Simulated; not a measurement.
`C[CH](C)[AlH][SH]` → `[AlH2][SH]` + propene at 600 K and 1 bar (β-hydride elimination).

Isolated molecules relaxed with PBE0-D4/def2-TZVP; ΔE leaves out vibrations. CBS: MP2 limit from def2 TZ/QZ plus the TZ coupled-cluster correction, frozen cores. This one scheme is used for every species. One conformer a species, not always the lowest.

| species | CCSD(T)/CBS energy (Eh) | H − E (kJ/mol) | S (J/(mol·K)) |
| --- | --- | --- | --- |
| `C[CH](C)[AlH][SH]` | -759.40897 | 361.7 | 489.6 |
| `[AlH2][SH]` | -641.61836 | 94.5 | 317.9 |
| `C=CC` | -117.74610 | 248.6 | 323.1 |

H − E and S are ideal-gas, rigid-rotor, harmonic terms from PBE0-D4/def2-TZVP, for one conformer and one mirror image of each species. 1 Eh = 2625.50 kJ/mol, R = 8.31446 J/(mol·K).

Q: By hand: ΔE, ΔH, ΔS and ΔG.

A: ΔE = (-641.61836) + (-117.74610) − (-759.40897) = 0.04451 Eh = 116.9 kJ/mol. Δ(H − E) = 94.5 + 248.6 − 361.7 = -18.6, so ΔH = 98.3 kJ/mol. ΔS = 317.9 + 323.1 − 489.6 = 151.4 J/(mol·K). ΔG = 98.3 − 600 × (151.4)/1000 = 7.5 kJ/mol.

Q: By hand: the equilibrium constant, and the temperature at which ΔG would vanish if ΔH and ΔS stayed fixed.

A: log₁₀ K = −ΔG/(RT ln 10) = -0.7. ΔG = 0 at ΔH/ΔS = 649 K.

The number of gas molecules changes by +1, which sets the sign of ΔS. A doubt of 5 kJ/mol in ΔE shifts log₁₀ K by 0.4 here. Other conformers and mirror images would add mixing entropy, several J/(mol·K) or more a flexible species. Modes under 60 cm⁻¹, often nearly free rotors, make the harmonic entropy too high. These are equilibria of isolated gas molecules and say nothing of rates. Largest T1 diagnostic: 0.011 (customary marks: 0.02 for closed shells, 0.045 for open ones).

Wall-clock times of runs on species here (5 to 14 atoms): PBE0-D4/def2-TZVP relaxation (3 runs), 9 to 32 s each; PBE0-D4/def2-TZVP vibrational analysis (3 runs), 32 s to 4.6 min each. They ran on 2 to 4 threads of Arm Neoverse V1 (where recorded). Some hosts were shared, so the times are rough. The program was a development build.
